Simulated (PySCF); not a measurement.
**A fit for the 29Si shielding**

GIAO PBE0/pcSseg-1 on GFN2-xTB geometries (PySCF 2.14.0 with density-fitted response routines, gas phase, non-relativistic):

| SMILES | Hirshfeld charge (e) of Si | σ(Si) (ppm) |
| --- | --- | --- |
| C=C[Si]1(SC)CNC1 | 0.357 | 322.1 |
| C=C[Si]1(SCC(C)=O)CC1 | 0.308 | 437.5 |
| C=C[Si]1(SC)CC1 | 0.316 | 415.9 |
| CS[Si]1(/C=C/C#N)CC1 | 0.321 | 415.2 |
| C#CC(=C)[Si]1(SC)CC1 | 0.317 | 414.3 |
| C=C[Si]1(SC)CCC1 | 0.360 | 324.3 |
| CC[Si]1(SC)CC1 | 0.325 | 403.9 |

Q: Fit σ(Si) as a line in the Hirshfeld charge of Si. How well does it hold?

A: σ = 1133.4 − 2257.3 x, with x in e; correlation -1.00, rms deviation 4.3 ppm, largest 6.4 ppm at `CS[Si]1(/C=C/C#N)CC1`. A charge says how many electrons sit at the atom, not how easily they circulate, so such a line holds only within like compounds.

Q: A further member, `C=C[Si]1(S)CC1`, has x = 0.325. What does the line predict, and what does the calculation give?

A: The line gives 399.8 ppm; the calculation 420.9 ppm, a difference of 21.1 ppm, outside the usual scatter of the fit.

Run times: 8 timed runs behind this (PBE0/pcSseg-1 NMR shielding; inputs of 14 to 22 atoms) took 54 s to 3.3 min of wall time each (median 1.8 min), on one thread of Intel Xeon at 2.5 GHz. The hosts were shared with other jobs.
